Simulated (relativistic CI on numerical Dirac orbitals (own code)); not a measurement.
Sg³⁺ (6d3) in a crystal field

Calculated by Dirac-Coulomb-Breit CI, separate exchange-only KLI orbitals for each configuration, model QED (radiative potential, 1s self-energy scaled to tabulated hydrogen-like ionisation energies), valence Slater integrals scaled by 0.75, one configuration in a parametric crystal field (own radial code).

Field parameters in Wybourne normalisation: D3d B²₀ = −7Dσ, B⁴₀ = −14Dq − 21Dτ, B⁴₃ = −14√(10/7) Dq. The field is a parameter set, without covalency.

S and J are read from ⟨S²⟩ = S(S + 1) and ⟨J²⟩ = J(J + 1) of each level; they are not fictitious spins.

D3d, 10Dq = 39750, Dσ = -1200, Dτ = -130 cm⁻¹, the lowest 16 levels:

| E (cm⁻¹) | Degeneracy | Irrep | S | J |
| --- | --- | --- | --- | --- |
| 0.0 | 2 | Γ4 | 1.37 | 3.13 |
| 537 | 2 | Γ5+Γ6 | 1.42 | 3.17 |
| 7934 | 2 | Γ4 | 0.71 | 3.71 |
| 10039 | 2 | Γ5+Γ6 | 0.61 | 3.81 |
| 11953 | 2 | Γ4 | 0.53 | 3.79 |
| 12439 | 2 | Γ5+Γ6 | 0.54 | 3.88 |
| 12688 | 2 | Γ4 | 0.53 | 3.49 |
| 20286 | 2 | Γ4 | 0.57 | 3.59 |
| 22415 | 2 | Γ5+Γ6 | 0.61 | 3.66 |
| 25212 | 2 | Γ4 | 0.59 | 3.79 |
| 39030 | 2 | Γ4 | 1.45 | 3.06 |
| 39431 | 2 | Γ5+Γ6 | 1.43 | 3.10 |
| 39467 | 2 | Γ4 | 1.44 | 3.17 |
| 40153 | 2 | Γ4 | 1.45 | 3.10 |
| 41694 | 2 | Γ5+Γ6 | 1.39 | 3.06 |
| 42817 | 2 | Γ4 | 1.36 | 3.37 |

Principal g values of the ground doublet: 1.44, 2.46, 2.46.

D3d, 10Dq = 39750, Dσ = 1200, Dτ = -130 cm⁻¹, the lowest 16 levels:

```
E (cm⁻¹)  Degeneracy  Irrep     S     J
     0.0           2  Γ5+Γ6  1.38  3.13
     574           2     Γ4  1.43  3.16
    9016           2  Γ5+Γ6  0.68  3.73
   10398           2     Γ4  0.60  3.91
   11783           2     Γ4  0.53  3.77
   12119           2  Γ5+Γ6  0.53  3.77
   12770           2     Γ4  0.53  3.47
   20167           2     Γ4  0.57  3.59
   22341           2     Γ4  0.60  3.74
   23816           2  Γ5+Γ6  0.60  3.74
   39496           2     Γ4  1.46  3.07
   40010           2  Γ5+Γ6  1.43  3.19
   40515           2     Γ4  1.43  3.05
   40633           2     Γ4  1.42  3.06
   41339           2  Γ5+Γ6  1.43  3.13
   42258           2     Γ4  1.40  3.33
```

Principal g values of the ground doublet: 0.00, 0.00, 3.99.

D3d, 10Dq = 39750, Dσ = 980, Dτ = -130 cm⁻¹, the lowest 10 levels:

```
E (cm⁻¹)  Degeneracy  Irrep     S     J
     0.0           2  Γ5+Γ6  1.39  3.13
     459           2     Γ4  1.42  3.16
    9204           2  Γ5+Γ6  0.67  3.74
   10228           2     Γ4  0.61  3.89
   11821           2     Γ4  0.53  3.78
   12011           2  Γ5+Γ6  0.53  3.77
   12725           2     Γ4  0.53  3.47
   20001           2     Γ4  0.56  3.61
   22356           2     Γ4  0.60  3.74
   23477           2  Γ5+Γ6  0.60  3.74
```

Principal g values of the ground doublet: 0.00, 0.00, 4.06.

Levels of this model without a field, named by their leading LS term (the scale mimics covalency, so terms lie below those of the real free ion): ⁴F3/2 0, ⁴F5/2 6829, ⁴F7/2 11162, ⁴P3/2 11937, ²G9/2 13011, ⁴P1/2 14022, ²G7/2 20300, ²H9/2 21447 cm⁻¹.
